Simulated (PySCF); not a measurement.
C$_{3}$H$_{3}$N$_{2}$, charge -1, singlet, geometry from GFN2-xTB (a state made from the parent by changing its charge); DF-PBE0/cc-pVDZ in PySCF.

The PySCF input:
```python
from pyscf import gto, scf, dft

mol = gto.Mole()
mol.atom = '''
    C    -0.98064296   -0.44169372    0.33910862
    C    -0.78671266    0.71385808   -0.37846853
    N     0.54588291    0.89431659   -0.58365786
    C     1.07915436   -0.16618464    0.02403332
    N     0.22576324   -1.01314642    0.60084281
    H    -1.90558721   -0.89219903    0.67960034
    H    -1.51764997    1.41936128   -0.75583757
    H     2.15092169   -0.33123172    0.04790212
'''
mol.basis = 'cc-pvdz'
mol.charge = -1
mol.verbose = 4
mol.build()

mf = dft.RKS(mol)
mf.xc = 'pbe0'
mf = mf.density_fit(auxbasis='def2-universal-jkfit')
mf.kernel()
```

It wrote (shortened):

```
PySCF version 2.14.0

[INPUT] verbose = 4
[INPUT] num. atoms = 8
[INPUT] num. electrons = 36
[INPUT] charge = -1
[INPUT] spin (= nelec alpha-beta = 2S) = 0
[INPUT] symmetry False subgroup None
[INPUT] Mole.unit = angstrom
[INPUT] Symbol           X                Y                Z      unit          X                Y                Z       unit  Magmom
[INPUT]  1 C     -0.980642960000  -0.441693720000   0.339108620000 AA   -1.853146620383  -0.834680161740   0.640822418279 Bohr   0.0
[INPUT]  2 C     -0.786712660000   0.713858080000  -0.378468530000 AA   -1.486671466128   1.348996263008  -0.715201868467 Bohr   0.0
[INPUT]  3 N      0.545882910000   0.894316590000  -0.583657860000 AA    1.031569195981   1.690013423755  -1.102953505850 Bohr   0.0
[INPUT]  4 C      1.079154360000  -0.166184640000   0.024033320000 AA    2.039306186530  -0.314043455709   0.045416392664 Bohr   0.0
[INPUT]  5 N      0.225763240000  -1.013146420000   0.600842810000 AA    0.426630692594  -1.914569257884   1.135428354814 Bohr   0.0
[INPUT]  6 H     -1.905587210000  -0.892199030000   0.679600340000 AA   -3.601037933374  -1.686011815303   1.284258516761 Bohr   0.0
[INPUT]  7 H     -1.517649970000   1.419361280000  -0.755837570000 AA   -2.867942796254   2.682204091012  -1.428326001957 Bohr   0.0
[INPUT]  8 H      2.150921690000  -0.331231720000   0.047902120000 AA    4.064652909487  -0.625937234569   0.090521887586 Bohr   0.0

nuclear repulsion = 154.73230178466
number of shells = 34
number of NR pGTOs = 151
number of NR cGTOs = 85
basis = cc-pvdz
ecp = {}

******** <class 'pyscf.df.df_jk.DFRKS'> ********
method = DFRKS
initial guess = minao
damping factor = 0
level_shift factor = 0
DIIS = <class 'pyscf.scf.diis.CDIIS'>
diis_start_cycle = 1
diis_space = 8
diis_damp = 0
SCF conv_tol = 1e-09
SCF conv_tol_grad = None
SCF max_cycles = 50
direct_scf = False
XC library pyscf.dft.libxc version 7.1.2
    S. Lehtola, C. Steigemann, M. J. T. Oliveira, and M. A. L. Marques,  SoftwareX 7, 1–5 (2018)
XC functionals = pbe0
    C. Adamo and V. Barone,  J. Chem. Phys. 110, 6158 (1999)
    M. Ernzerhof and G. E. Scuseria,  J. Chem. Phys. 110, 5029 (1999)
radial grids:
    Treutler-Ahlrichs [JCP 102, 346 (1995); DOI:10.1063/1.469408] (M4) radial grids

becke partition: Becke, JCP 88, 2547 (1988); DOI:10.1063/1.454033
pruning grids: <function nwchem_prune>
grids dens level: 3
symmetrized grids: False
atomic radii adjust function: <function treutler_atomic_radii_adjust>
small_rho_cutoff = 0
Set gradient conv threshold to 3.16228e-05
Initial guess from minao.
tot grids = 99584
******** <class 'pyscf.df.df.DF'> ********
auxbasis = def2-universal-jkfit
init E= -226.269012815945
  HOMO = -0.251966210473527  LUMO = -0.0138296575044468  gap/eV = 6.48003
cycle= 1 E= -225.325510087689  delta_E= 0.944  |g|= 0.473  |ddm|= 2.98
  HOMO = 0.0718937218450946  LUMO = 0.291942296982454  gap/eV = 5.98783
cycle= 2 E= -225.312271131014  delta_E= 0.0132  |g|= 0.578  |ddm|= 1.43
  HOMO = 0.00695693588585078  LUMO = 0.284854480732296  gap/eV = 7.56198
cycle= 3 E= -225.390974794961  delta_E= -0.0787  |g|= 0.0647  |ddm|= 0.654
  HOMO = -0.0059649847126213  LUMO = 0.280464654787627  gap/eV = 7.79415
cycle= 4 E= -225.391729593467  delta_E= -0.000755  |g|= 0.0328  |ddm|= 0.0724
  HOMO = -0.00344110227193672  LUMO = 0.281397257562721  gap/eV = 7.75085
cycle= 5 E= -225.391959925376  delta_E= -0.00023  |g|= 0.00625  |ddm|= 0.0293
  HOMO = -0.00361707722226701  LUMO = 0.28111957536737  gap/eV = 7.74808
cycle= 6 E= -225.391966131296  delta_E= -6.21e-06  |g|= 0.00373  |ddm|= 0.00852
  HOMO = -0.0037407360055095  LUMO = 0.281191507509947  gap/eV = 7.75340
cycle= 7 E= -225.391969754084  delta_E= -3.62e-06  |g|= 0.000331  |ddm|= 0.0036
  HOMO = -0.00373098337069244  LUMO = 0.281186240283323  gap/eV = 7.75299
cycle= 8 E= -225.391969781311  delta_E= -2.72e-08  |g|= 5.94e-05  |ddm|= 0.000359
  HOMO = -0.00372622493666208  LUMO = 0.281188999103835  gap/eV = 7.75294
cycle= 9 E= -225.391969782218  delta_E= -9.07e-10  |g|= 9.32e-06  |ddm|= 6.66e-05
  HOMO = -0.00372606055532687  LUMO = 0.281188791264501  gap/eV = 7.75293
Extra cycle  E= -225.391969782219  delta_E= -1.82e-12  |g|= 9.85e-06  |ddm|= 1.43e-05
converged SCF energy = -225.391969782219
```
